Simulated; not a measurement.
A set of 12 reactions (hydrolysis), with CCSD(T)/CBS values in kJ/mol:

```
                                                      reaction      ΔE
                  `NB(Br)O[SiH3]` + H₂O → `NB(O)O[SiH3]` + HBr   -23.7
           `[F][Ga]([F])[Br]` + H₂O → `[OH][Ga]([F])[F]` + HBr    67.7
         `C[SiH](F)N[SiH2]F` + H₂O → `C[SiH](F)N[SiH2]O` + H–F    44.8
                             `N=C=CCF` + H₂O → `N=C=CO` + `CF`    81.3
                          `CB/C=C/Br` + H₂O → `CB/C=C/O` + HBr     3.6
       `CC(N)(N)[CH2][GaH2]` + H₂O → `O[CH2][GaH2]` + `CC(N)N`   152.9
                 `N=C([SiH3])BO` + H₂O → `N=C(O)[SiH3]` + `BO`    16.9
        `C[SiH2][CH2][AlH2]` + H₂O → `[OH][AlH2]` + `C[SiH2]C`  -128.0
`[CH3][Al]([OH])[SiH2]O` + H₂O → `O[SiH2]O` + `[CH3][AlH][OH]`  -122.1
           `CB(O)[SiH2][SiH3]` + H₂O → `O[SiH2][SiH3]` + `CBO`   -90.2
                          `CB(O)[SeH]` + H₂O → `CB(O)O` + H₂Se   -53.7
                             `COB(N)S` + H₂O → `COB(O)S` + NH₃   -28.8
```

Program: an electronic-structure code. Geometries: PBE0-D4/def2-TZVP. ΔE: electronic, gas phase. CCSD(T)/CBS is the MP2 limit (def2-TZVPP, def2-QZVPP) plus CCSD(T) − MP2 in def2-TZVPP, frozen cores. This one scheme is used for every species. Double bonds are as drawn, so ΔE can hold a change between cis and trans. Functionals use def2-TZVPP. B3LYP here is the variant with VWN-RPA as its local correlation; programs differ in this. For Br, Ga, Se outer-core shells are correlated without core-valence functions, which leaves a few kJ/mol of doubt a bond. Scalar relativity is left out up to krypton. Each species was taken in one conformer, which may not be the lowest. Close contacts that the SMILES don't draw, and that count in the energies: Ga···N 2.16 Å in `CC(N)(N)[CH2][GaH2]`.

Q: Give the mean, mean absolute and largest difference (level minus CCSD(T)/CBS, kJ/mol) for: PBE-D4, r2SCAN-D4, B3LYP-D4, ωB97X-V, ωB97M-V, PBE, PBE0, SCS-MP2/def2-TZVPP, CCSD/def2-TZVPP, HF/def2-QZVPP, MP2/def2-QZVPP, SCS-MP2/def2-QZVPP, HF/CBS(def2), CCSD/CBS(def2). (Best estimate.)

A: The calculation gave: 
```json
{"level": "PBE-D4", "mean": "-1.1", "mean absolute": "8.6", "largest": "21.4"}
{"level": "r2SCAN-D4", "mean": "-5.8", "mean absolute": "6.0", "largest": "-18.2"}
{"level": "B3LYP-D4", "mean": "-7.6", "mean absolute": "7.6", "largest": "-23.0"}
{"level": "ωB97X-V", "mean": "-7.4", "mean absolute": "7.4", "largest": "-16.5"}
{"level": "ωB97M-V", "mean": "-6.7", "mean absolute": "6.7", "largest": "-13.4"}
{"level": "PBE", "mean": "-4.6", "mean absolute": "9.8", "largest": "-28.8"}
{"level": "PBE0", "mean": "-4.3", "mean absolute": "7.8", "largest": "-22.6"}
{"level": "SCS-MP2/def2-TZVPP", "mean": "-5.8", "mean absolute": "5.8", "largest": "-13.8"}
{"level": "CCSD/def2-TZVPP", "mean": "-5.4", "mean absolute": "5.4", "largest": "-9.2"}
{"level": "HF/def2-QZVPP", "mean": "-19.1", "mean absolute": "21.6", "largest": "-55.6"}
{"level": "MP2/def2-QZVPP", "mean": "0.6", "mean absolute": "4.8", "largest": "-10.1"}
{"level": "SCS-MP2/def2-QZVPP", "mean": "-4.1", "mean absolute": "4.7", "largest": "-12.5"}
{"level": "HF/CBS(def2)", "mean": "-19.1", "mean absolute": "21.7", "largest": "-55.8"}
{"level": "CCSD/CBS(def2)", "mean": "-2.0", "mean absolute": "2.5", "largest": "-7.5"}
```

The largest T1 diagnostic in the set is 0.015, for `[OH][Ga]([F])[F]` (customary mark 0.02).

CCSD(T)/CBS is a level of theory with its own doubt, and the functionals carry their triple-zeta basis error, so these figures describe this set and don't rank the functionals.

Wall-clock times of runs on species here (2 to 17 atoms): PBE-D4/def2-TZVPP single point (35 runs), 0.2 to 8 s each on 2 to 4 threads, plus one NVIDIA H100 GPU for 3 of the runs; B3LYP-D4/def2-TZVPP single point (35 runs), 0.25 to 9.6 s each on 2 to 4 threads, plus one NVIDIA H100 GPU for 3 of the runs; B97M-V/def2-TZVPP single point (29 runs), 0.45 to 11 s each on 2 to 4 threads, plus one NVIDIA H100 GPU for 2 of the runs; CCSD(T)/def2-QZVPP single point (10 runs), 0.75 to 37 s each on 2 threads, plus one NVIDIA H100 GPU for 2 of the runs; PBE0-D4/def2-TZVP relaxation (35 runs), 0.76 to 83 s each on 2 to 4 threads, plus one NVIDIA H100 GPU for 4 of the runs; PBE0-D4/def2-TZVP vibrational analysis (28 runs), 0.8 s to 3.5 min each on 2 to 4 threads, plus one NVIDIA H100 GPU for one of the runs. They ran on various AMD EPYC, Arm Neoverse and Intel Xeon processors (where recorded). Some hosts and some GPUs were shared with other jobs. The program was a development build.
